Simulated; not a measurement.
CH3Cl3Si (SMILES C[Si](Cl)(Cl)Cl), singlet, at a GFN2-xTB geometry; SVWN5/3-21G run with an electronic-structure code.

A correct input:

The input:
Input:
```yaml
crystal:
  periodic: [false, false, false]
  atoms:
    - {symbol: C, position_ang: [-2.08539302, -0.43002418, 0.05735758]}
    - {symbol: Si, position_ang: [-0.22565362, -0.04653152, 0.00620648]}
    - {symbol: Cl, position_ang: [0.68040569, -1.19502435, -1.39062803]}
    - {symbol: Cl, position_ang: [0.06775652, 1.90072752, -0.45554951]}
    - {symbol: Cl, position_ang: [0.60976201, -0.42568869, 1.80882858]}
    - {symbol: H, position_ang: [-2.26630565, -1.46926637, 0.31744164]}
    - {symbol: H, position_ang: [-2.59468576, 0.18660249, 0.79274175]}
    - {symbol: H, position_ang: [-2.55221147, -0.24599592, -0.90628735]}
basis:
  gaussian:
    orbitals: 3-21G.json
hamiltonian:
  xc: {name: SVWN5}
```
The basis file holds 3-21G in the JSON format of the Basis Set Exchange.

It converges to -1695.76691 Eh.

Edit:
```diff
   xc: {name: SVWN5}
+kpoints:
+  mp_grid: {grid: [1, 1, 1]}
```

Q: What does the program do after this edit?

A: A plane-wave key was typed in a Gaussian-basis run. The program stops before any SCF cycle: `Error: invalid value for 'basis.gaussian': such a run doesn't read kpoints; remove what it names`.

Edit:
```diff
   xc: {name: SVWN5}
+magnetization: {spin_polarized: true, initial_magnetization: 2}
```

Q: Predict the outcome of the edited job.

A: 2 unpaired electrons were typed, another state of the same parity. The run ends without an error, but with the wrong result: -1695.51155 Eh against -1695.76691 Eh for the correct input (160.2 kcal/mol). Signs: <S^2> 2.00 in place of 0.00.

Edit:
```diff
   xc: {name: SVWN5}
+accuracy: tight
```

Q: What happens when this is run?

A: accuracy has a value that isn't offered. The program stops before any SCF cycle: `Error: YAML parse error: error: line 17 column 1: unknown variant 'tight', expected one of low, medium, high`.

Edit:
```diff
 crystal:
-  periodic: [false, false, false]
+  periodic: [true, true, true]
   atoms:
```

Q: What does the program do after this edit?

A: periodic was left true beside a Gaussian basis. The program stops before any SCF cycle: `Error: YAML parse error: error: line 2 column 3: crystal: missing field 'lattice' (a structure is typed as 'lattice' and 'atoms', a molecule's as 'atoms' in Å alone, or read from a run's directory, 'checkpoint')`.
